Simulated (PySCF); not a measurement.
A GIAO shielding run with PySCF 2.14.0 with density-fitted response routines (density fitting, scalar relativity only through the core potential, gas phase) on PtCp(SMe)(PH3) (C[S][Pt+]1234(<-[PH3])<-[cH]5[cH]->1[cH]->2[cH-]->3[cH]->45, C6H11PPtS):

```
$ OMP_NUM_THREADS=1 python probes_run.py task.json out

{"job": {"kind": "nmr", "xc": "B3LYP", "basis": {"default": "pcSseg-1", "Pt": "def2-TZVP"}, "pop": false}, "charge": 0, "multiplicity": 1}
Pt    -0.231947    -0.420638    -0.045482
C      1.023678     0.436028     1.784858
C      1.100872    -1.012090     1.777670
C     -0.184157    -1.526390     2.038769
C     -1.082290    -0.408551     2.070759
C     -0.307782     0.804897     2.023261
H      1.866817     1.109812     1.640579
H      2.011586    -1.591791     1.636282
H     -0.461096    -2.575910     2.116225
H     -2.153276    -0.465186     2.263966
H     -0.701042     1.818017     2.082908
S      1.169925    -0.500131    -1.917634
C      1.479986     1.255866    -2.264086
H      0.550068     1.803744    -2.483180
H      2.128959     1.304628    -3.152126
H      1.990597     1.750542    -1.425407
P     -1.735159    -0.438995    -1.643223
H     -3.113693    -0.355730    -1.291253
H     -1.792087    -1.566964    -2.497624
H     -1.697529     0.592981    -2.615911
```

Hardware: 1 thread of an Arm Neoverse V1, shared host. The job also computes ring-centre shieldings.

Task: How large is the calculation?

Result: 96 electrons, 245 basis functions and 1333 auxiliary functions.

Task: How long does it take, and how much memory does it need?

Result: 75 s of wall time, with 16 SCF cycles and 5 response iterations; peak memory 1.4 GiB. Times on a shared host scatter by some tens of per cent.

Task: And these other runs on the same molecule and hardware: GIAO shielding at PBE0/pcSseg-1 (def2-TZVP on Pt)?

Result: PBE0/pcSseg-1 (def2-TZVP on Pt): 245 functions, 100 s.
